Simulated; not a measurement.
Reactions of CH8S2Si2 (`CSS[SiH2][SiH3]`).

Calculated with an electronic-structure code (gas phase, PBE0-D4/def2-TZVP geometries, no zero-point term in ΔE). CBS: MP2 limit from def2 TZ/QZ plus the TZ coupled-cluster correction, frozen cores. This one scheme is used for every species. Functionals use def2-TZVPP. def2 core potentials past Kr. For Ge, Te outer-core shells are correlated without core-valence functions, which leaves a few kJ/mol of doubt a bond. Scalar relativity is left out up to krypton. Each species was taken in one conformer, which may not be the lowest.

```csv
reaction,CCSD(T)/CBS(def2) (kJ/mol)
`CSS[SiH2][SiH3]` + `[OH][Al]([OH])[O][SiH3]` → `[OH][Al]([O][SiH3])[O][SiH3]` + `CSS[SiH3]`,-103
`CSS[SiH2][SiH3]` + `B1CN1` → `[SiH3]B1CN1` + `CSS[SiH3]`,6
`CSS[SiH2][SiH3]` + `SC[TeH]` → `[SiH3][SiH2]C[TeH]` + `CSSS`,?
`CSS[SiH2][SiH3]` + `[NH2][AlH2]` → `[AlH2][NH][SiH2][SiH3]` + `CSS`,14
`CSS[SiH2][SiH3]` + `CC[SiH](O)F` → `O[SiH](F)C[SiH3]` + `C[SiH2]SSC`,?
`CSS[SiH2][SiH3]` + `CC(F)S` → `CC(F)[SiH2][SiH3]` + `CSSS`,64
`CSS[SiH2][SiH3]` + `O=[CH][GeH3]` → `O=C[SiH2][SiH3]` + `CS[S][GeH3]`,8
`CSS[SiH2][SiH3]` + `[SiH3][AlH][SH]` → `[SiH3][AlH][S][SiH3]` + `CSS[SiH3]`,-58
`CSS[SiH2][SiH3]` + `[NH2][Al]([NH2])[OH]` → `[NH2][Al]([NH2])[O][SiH3]` + `CSS[SiH3]`,?
```

Question: Fill in the missing values. (Best estimate.)

Answer: Computed: `CSS[SiH2][SiH3]` + `SC[TeH]` → `[SiH3][SiH2]C[TeH]` + `CSSS`: +19.2 kJ/mol; `CSS[SiH2][SiH3]` + `CC[SiH](O)F` → `O[SiH](F)C[SiH3]` + `C[SiH2]SSC`: -59.3 kJ/mol; `CSS[SiH2][SiH3]` + `[NH2][Al]([NH2])[OH]` → `[NH2][Al]([NH2])[O][SiH3]` + `CSS[SiH3]`: -108.5 kJ/mol.

Largest T1 diagnostic: 0.016, for `O=C[SiH2][SiH3]`.

Wall-clock times of runs on species here (6 to 14 atoms): PBE0-D4/def2-TZVPP single point (24 runs), 1.1 to 8.5 s each on 2 to 8 threads, plus one NVIDIA H100 GPU for one of the runs; PBE0-D4/def2-TZVP vibrational analysis (18 runs), 29 s to 4.3 min each on 2 to 8 threads, plus one NVIDIA H100 GPU for one of the runs. They ran on various AMD EPYC, Arm Neoverse and Intel Xeon processors (where recorded). Some hosts and some GPUs were shared, and the program was a development build.
